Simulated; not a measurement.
Reaction (hydrogenolysis of the Si–C bond): `C=C[SiH2][SnH3]` + H₂ → `[SiH3][SnH3]` + `C=C`

Gas-phase electronic energies from the program, PBE0-D4/def2-TZVP geometries. CCSD(T)/CBS adds triple-zeta CCSD(T) − MP2 to the extrapolated MP2 energy (def2 sets, frozen cores). This one scheme is used for every species. DFT in def2-TZVPP. B3LYP here is the variant with VWN-RPA as its local correlation; programs differ in this. Elements past krypton have def2 core potentials. For Sn outer-core shells are correlated without core-valence functions, which leaves a few kJ/mol of doubt a bond. Each species was taken in one conformer, which may not be the lowest.

| level | ΔE (kcal/mol) | difference from CCSD(T)/CBS |
| --- | --- | --- |
| PBE0-D4 | -4.8 | -0.2 |
| B3LYP-D4 | -5.0 | -0.4 |
| ωB97X-V | -5.8 | -1.2 |
| ωB97M-V | -5.3 | -0.7 |
| B2PLYP | -6.3 | -1.7 |
| PBE | -5.5 | -0.9 |
| r2SCAN | -4.7 | -0.1 |
| B3LYP | -7.8 | -3.2 |
| HF/def2-TZVPP | -11.3 | -6.7 |
| MP2/def2-TZVPP | -3.4 | 1.2 |
| SCS-MP2/def2-TZVPP | -5.0 | -0.4 |
| CCSD/def2-TZVPP | -6.7 | -2.1 |
| MP2/def2-QZVPP | -2.9 | 1.7 |
| SCS-MP2/def2-QZVPP | -4.6 | 0.0 |
| HF/CBS(def2) | -11.2 | -6.6 |
| MP2/CBS(def2) | -2.6 | 2.0 |
| CCSD(T)/CBS | -4.6 | 0 |

Largest T1 diagnostic among the species: 0.013.

In def2-TZVPP, CCSD(T) changes the Hartree–Fock value by +5.9 kcal/mol (the triples alone add +1.3 kcal/mol) and MP2 changes it by +7.9 kcal/mol. The D4 term adds +2.8 kcal/mol with B3LYP and +1.6 kcal/mol with PBE0; it sums over pairs of atoms, weighted by their polarisabilities, and B3LYP, whose exchange is more repulsive, gets the larger term. From PBE to PBE0 (25 % exact exchange), in def2-TZVPP and without D4, ΔE moves by −0.9 kcal/mol.

CCSD(T)/CBS has its own doubt, a few kJ/mol and more with outer-core shells, so smaller differences from it don't rank the levels.

Wall times of runs on species here (2 to 12 atoms): PBE0-D4/def2-TZVPP single point (4 runs), 0.05 to 4 s each; wB97X-V/def2-TZVPP single point (4 runs), 0.15 to 13 s each; PBE0-D4/def2-TZVP relaxation (4 runs), 0.15 to 23 s each; CCSD(T)/def2-TZVPP single point (4 runs), 0.1 to 69 s each. They ran on 2 to 4 threads of AMD EPYC 7R13 or Intel Xeon 6975P-C (where recorded). Some hosts were shared, so the times are rough. The program was a development build.
